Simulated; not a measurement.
All-electron atom: Cf II in [Rn] 5f10 7s1. Calculated with a radial shooting solver on a logarithmic mesh with Libxc functionals: scalar-relativistic Kohn-Sham, LDA (Slater exchange, VWN5 correlation), spin-unpolarised, spherical densities, point nucleus.

Normalised radial functions P(r) = r R(r), r in bohr:

```
   r/bohr * 6p, o 7p (the largest magnitude, 0.769, reaches the edge; | marks zero, & curves that meet)
 0.001903                             &
   0.0031                             o*
 0.005091                             o*
 0.008294                             |o*
  0.01362                             |o  *
  0.02219                             | o   *
  0.03643                             |o   *
  0.05935                            *o
  0.09746                     *     o |
   0.1588                             o*
   0.2607                             |  o       *
   0.4247                   *      o  |
   0.6975                    *      o |
    1.136                             |       o                 *
    1.866                             | o                        *
     3.04                o            |       *
    4.991            o                |*
    8.131                      o      *
    13.35                            o*
```

6p: eigenvalue -31.084 eV, 4 radial nodes at r = 0.0547, 0.155, 0.353, 0.788 bohr, <r> = 1.66 bohr, 90 % of the charge inside 2.41 bohr. 7p (empty): eigenvalue -5.244 eV, 5 radial nodes at r = 0.0546, 0.155, 0.352, 0.773, 2.01 bohr, <r> = 4.89 bohr, 90 % of the charge inside 7.09 bohr.

Cost: the calculation behind this took 0.26 s (wall time) on one thread (processor not recorded).
